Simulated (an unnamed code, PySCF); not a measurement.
CH3Cl2Sn, SMILES [CH3][Sn+]([Cl])[Cl], charge +1.

The structure is a stationary point at B3LYP-D3(BJ)/def2-SVP. The multiplicity is an assumed one; no other spin state was optimised. The isomer is the one that the SMILES or the coordinates give; other isomers of the formula were not compared. The def2 effective core potentials stand for the cores of Sn; spin–orbit coupling is left out.

Vertical ionisation energy (IE) and electron affinity (EA) in eV. Rows of orbital energies are one-electron estimates. Where ΔSCF, EOM or ADC give a negative EA the extra electron is unbound and the value depends on the basis.

```csv
level,IE,EA
"−ε(HOMO), −ε(LUMO), PBE0/def2-TZVP (PySCF)",___,___
"−ε(HOMO), −ε(LUMO), PBE/def2-TZVP (PySCF)",12.98,9.16
"ΔSCF, CAM-B3LYP/def2-SVPD (unnamed code), final states of multiplicity 2 and 2",16.76,6.60
"ΔSCF, PBE/def2-SVPD (unnamed code), final states of multiplicity 2 and 2",16.10,6.55
```

### Question
Fill in the missing entries. (The exact figures need the calculation; the answer reports its results.)

### Answer

- −ε(HOMO), −ε(LUMO), PBE0/def2-TZVP (PySCF), IE: 14.38
- −ε(HOMO), −ε(LUMO), PBE0/def2-TZVP (PySCF), EA: 8.28

### Question
What vertical singlet–triplet gap does ΔSCF give with CAM-B3LYP/def2-SVPD (unnamed code) and with PBE/def2-SVPD (unnamed code)? (Estimate from the structure and the level; the computed values follow.)

### Answer
4.34 and 3.82 eV (triplet above singlet where positive).
